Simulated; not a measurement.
Consider the redistribution: `C#C[SiH](OC)OC` + `[OH][Hf]([F])([F])[Br]` → `CO[SiH](Br)OC` + `C#[C][Hf]([OH])([F])[F]`.

Calculated with an electronic-structure code (gas phase, PBE0-D4/def2-TZVP geometries, no zero-point term in ΔE). CCSD(T)/CBS is the MP2 limit (def2-TZVPP, def2-QZVPP) plus CCSD(T) − MP2 in def2-TZVPP, frozen cores. Functionals use def2-TZVPP. B3LYP here is the variant with VWN-RPA as its local correlation; programs differ in this. Elements past krypton have def2 core potentials. For Br, Hf outer-core shells are correlated without core-valence functions, which leaves a few kJ/mol of doubt a bond. Scalar relativity is left out up to krypton. Each species was taken in one conformer, which may not be the lowest.

```tsv
level	ΔE (kJ/mol)	difference from CCSD(T)/CBS
PBE-D4	64.3	-1.9
PBE0-D4	67.7	1.5
ωB97M-V	66.6	0.4
B3LYP	68.8	2.6
HF/def2-TZVPP	75.0	8.8
MP2/def2-TZVPP	67.8	1.6
SCS-MP2/def2-TZVPP	67.6	1.4
CCSD/def2-TZVPP	68.1	1.9
MP2/def2-QZVPP	67.3	1.1
SCS-MP2/def2-QZVPP	67.2	1.0
CCSD(T)/CBS	66.2	0
```

Largest T1 diagnostic among the species: 0.016.

From PBE to PBE0 (25 % exact exchange), in def2-TZVPP and without D4, ΔE moves by +3.3 kJ/mol. In def2-TZVPP, CCSD(T) changes the Hartree–Fock value by −7.8 kJ/mol (the triples alone add −0.9 kJ/mol) and MP2 changes it by −7.3 kJ/mol.

CCSD(T)/CBS has its own doubt, a few kJ/mol and more with outer-core shells, so smaller differences from it don't rank the levels.

Wall times of runs on species here (6 to 15 atoms): PBE-D4/def2-TZVPP single point (4 runs), 2.4 to 4.7 s each on 2 to 4 threads, plus one NVIDIA H100 GPU for 2 of the runs; CCSD(T)/def2-TZVPP single point (4 runs), 9 s to 4.4 min each on 2 to 4 threads, plus one NVIDIA H100 GPU for 2 of the runs. They ran on AMD EPYC 7R13 or Arm Neoverse V2 (where recorded). Some hosts and some GPUs were shared with other jobs. The program was a development build.
